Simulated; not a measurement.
Input (RPA@PBE/cc-pV(T+d)Z):
A basis named .json is the Basis Set Exchange file of that set.

Input:
```yaml
crystal:
  periodic: [false, false, false]
  atoms:
    - {symbol: N, position_ang: [-2.25369851, -0.84057351, -0.01252189]}
    - {symbol: C, position_ang: [-0.98575584, -0.46348570, 0.00523548]}
    - {symbol: C, position_ang: [0.20547650, -1.29058597, 0.15398936]}
    - {symbol: C, position_ang: [1.35226486, -0.58332185, 0.12911007]}
    - {symbol: S, position_ang: [1.06977268, 1.12381253, -0.07508619]}
    - {symbol: C, position_ang: [-0.61398012, 0.89543393, -0.12911651]}
    - {symbol: H, position_ang: [-2.31519768, -1.85379741, 0.09784470]}
    - {symbol: H, position_ang: [0.15984992, -2.36419933, 0.27185717]}
    - {symbol: H, position_ang: [2.36333125, -0.94669039, 0.21750811]}
    - {symbol: H, position_ang: [-1.29648918, 1.71945877, -0.25348807]}
basis:
  gaussian:
    orbitals: cc-pV_T+d_Z.json
hamiltonian:
  xc: pbe
magnetization: {spin_polarized: true, initial_magnetization: 1}
correlation: {method: rpa, electrons: outside_noble_gas}
```

End of the output:

```
1433 factors; integrals over basis functions are off by at most 1.3e-3 eV
0.41 GiB of the device are held for the grids
1.39 GiB of device memory are held for the factors and their scratch space
mean field: 1.50 GiB planned
mean field evaluation 1: about -16504.9798 eV, gradient 6.8e1 eV
mean field evaluation 2: about -16504.9612 eV, gradient 6.8e1 eV
mean field evaluation 4: about -16513.2128 eV, gradient 5.0e1 eV
mean field evaluation 8: about -16527.6575 eV, gradient 2.7e0 eV
mean field evaluation 16: about -16527.6913 eV, gradient 1.0e-2 eV
mean field evaluation 32: about -16478.0458 eV, gradient 7.4e1 eV
mean field evaluation 64: about -16527.6900 eV, gradient 2.8e-1 eV
mean field -16527.69133148 eV, -607.3814535602 hartree, gradient 5.1e-6 eV, S^2 0.759901; 1 other end points of the search recorded, 0 dependent functions left out
10 core orbitals not correlated
reference -16483.39103523 eV, -605.7534477009 hartree; 16, 15 occupied and 219, 220 virtual orbitals, 1433 factors
Total energy: -16526.39489419 eV, -607.3338103687 hartree
```
